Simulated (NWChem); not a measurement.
Molecule: CHCl$_{2}$NOSi; SMILES [Si]1(Cl)(N=CO1)Cl

```xyz
7

Cl    -0.0188     1.1229     1.6755
Si    -0.0767    -0.0449     0.0000
Cl    -0.0188     1.1229    -1.6755
N     -1.1269    -1.4837     0.0000
C      0.0133    -2.1072     0.0000
O      1.1485    -1.3144     0.0000
H      0.1832    -3.2035     0.0000
```
Atoms are numbered in this order, from 1.

Computed with NWChem. Pople sets run with spherical d functions. Structure relaxed at the PBE-D3(BJ)/def2-SVP level. Level: B3LYP/6-31G* with SMD (1 M gas to 1 M solution), gas-phase geometry. Reactions with the solvent are ignored.

```csv
solvent,dielectric constant,solvation free energy (kcal/mol),cavity-dispersion-structure term (kcal/mol),dipole in solution (D)
water,78.4,-3.8,1.6,1.26
toluene,2.37,-4.0,-1.5,…
acetonitrile,35.7,-5.1,-0.4,1.33
n-hexane,1.88,-3.5,-1.5,1.04
ethylene glycol,40.2,-2.6,2.8,1.25
```

Problem. Some entries are withheld; supply them.

Solution. 
- toluene, dipole in solution (D): 1.10
